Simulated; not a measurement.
Basis-set series for CH₆GeOSi (`C1[O][GeH2][SiH2]1`). The species carries charge 0 and has multiplicity 1. The structure was optimised at the PBE0-D4/def2-TZVP level.

```csv
functional,basis,functions,energy (Eh),HOMO (eV),LUMO (eV)
PBE0-D4,def2-TZVPP,236,-2482.96354,-7.58,-0.51
PBE0-D4,def2-QZVPP,453,-2483.02489,-7.61,-0.65
ωB97M-V,def2-TZVPP,236,-2483.28083,-9.83,1.21
ωB97M-V,def2-QZVPP,453,-2483.34005,-9.84,0.88
```

Task: Give the rows for def2-SVP. (Estimate.)

Result: Computed: 
| functional | basis | functions | energy (Eh) | HOMO (eV) | LUMO (eV) |
| --- | --- | --- | --- | --- | --- |
| PBE0-D4 | def2-SVP | 108 | -2482.46207 | -7.44 | -0.33 |
| ωB97M-V | def2-SVP | 108 | -2482.77508 | -9.75 | 1.53 |

Positive LUMOs are unbound and depend on the basis. Scalar relativity is left out up to krypton.

Wall-clock times of runs on this molecule (10 atoms): PBE0-D4/def2-SVP single point, 0.75 s; PBE0-D4/def2-TZVP vibrational analysis, 73 s. They ran on 4 threads of Intel Xeon 6975P-C. The hosts were shared with other jobs. The program was a development build.
